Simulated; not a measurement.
Reaction (isomerisation): `[CH3][GeH2][SiH2]N` → `C[NH][GeH2][SiH3]`

Calculated with an electronic-structure code (gas phase, PBE0-D4/def2-TZVP geometries, no zero-point term in ΔE). CCSD(T)/CBS adds triple-zeta CCSD(T) − MP2 to the extrapolated MP2 energy (def2 sets, frozen cores). DFT in def2-TZVPP. B3LYP here is the variant with VWN-RPA as its local correlation; programs differ in this. For Ge outer-core shells are correlated without core-valence functions, which leaves a few kJ/mol of doubt a bond. Scalar relativity is left out up to krypton. One conformer a species, not always the lowest.

```
         level  ΔE (kJ/mol)  difference from CCSD(T)/CBS
        PBE-D4        105.0                         -7.0
           PBE        105.8                         -6.2
          PBE0        108.8                         -3.2
         B3LYP        108.3                         -3.7
MP2/def2-TZVPP        114.1                          2.1
 HF/def2-QZVPP        105.6                         -6.4
MP2/def2-QZVPP        116.7                          4.7
  HF/CBS(def2)        105.6                         -6.4
 MP2/CBS(def2)        118.4                          6.4
CCSD/CBS(def2)        112.7                          0.7
   CCSD(T)/CBS        112.0                            0
```

Largest T1 diagnostic among the species: 0.012.

From PBE to PBE0 (25 % exact exchange), in def2-TZVPP and without D4, ΔE moves by +3.0 kJ/mol.

CCSD(T)/CBS has its own doubt, a few kJ/mol and more with outer-core shells, so smaller differences from it don't rank the levels.

Wall times of runs on species here (13 atoms): PBE-D4/def2-TZVPP single point (2 runs), 1.1 to 3 s each; MP2/def2-QZVPP single point (2 runs), 10 to 29 s each; PBE0-D4/def2-TZVP relaxation (2 runs), 9.5 to 37 s each; PBE0-D4/def2-TZVP vibrational analysis, 3.4 min. They ran on 4 threads of AMD EPYC 9R45 or Intel Xeon Platinum 8259CL. The hosts were shared, and the program was a development build.
